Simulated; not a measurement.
The numbers below are computed, except where a source is named.
All-electron atom: Po+ in [Hg] 6p3. Code: a radial shooting solver on a logarithmic mesh with Libxc functionals. Model: scalar-relativistic Kohn-Sham, PW91, spin-polarised, spherical densities, point nucleus; open shells are filled with parallel spins first (spin-orbit coupling, left out, can overturn this in heavy ions).

Local quantities along the radius. ELF = 1/(1 + alpha^2) is the electron localisation function; alpha = (tau - tau_W)/tau_unif compares the Pauli kinetic energy density with that of the uniform gas (summed over spins); s = |grad rho|/(2 (3 pi^2)^(1/3) rho^(4/3)) is the reduced gradient. tau is taken from the large components.

r (bohr)	ELF	alpha	s
0.001141	0.999	0.02298	0.8647
0.001571	0.999	0.02635	0.7535
0.00218	0.999	0.03196	0.6774
0.003003	0.998	0.04128	0.6341
0.004168	0.997	0.05874	0.6183
0.00574	0.991	0.09286	0.6298
0.007968	0.971	0.1716	0.6682
0.01097	0.883	0.3633	0.7198
0.01523	0.590	0.8341	0.7231
0.02098	0.341	1.389	0.5449
0.02912	0.454	1.097	0.3064
0.0401	0.707	0.6435	0.3104
0.05567	0.688	0.6737	0.4426
0.07667	0.386	1.263	0.4262
0.1064	0.491	1.018	0.2083
0.1466	0.712	0.6362	0.3399
0.2035	0.378	1.282	0.4676
0.2802	0.464	1.075	0.1539
0.389	0.715	0.6310	0.3455
0.5357	0.415	1.187	0.5719
0.7377	0.439	1.129	0.3588
1.024	0.658	0.7207	0.5018
1.41	0.434	1.142	0.7273
1.958	0.467	1.068	0.7690
2.696	0.717	0.6288	1.065
3.742	0.582	0.8473	2.143
5.154	0.134	2.546	5.277
7.154	0.003	17.32	20.74

On this mesh the ELF has minima near r = 0.021, 0.090, 0.24, 0.63, 1.7 bohr, which separate the shells, and maxima near 0.047 (0.74), 0.15 (0.71), 0.39 (0.72), 1.0 (0.66), 2.7 (0.72).

Cost: the calculation behind this took 0.46 s of wall time on one thread of Arm Neoverse N1. The host was shared with other jobs, which can slow a run.
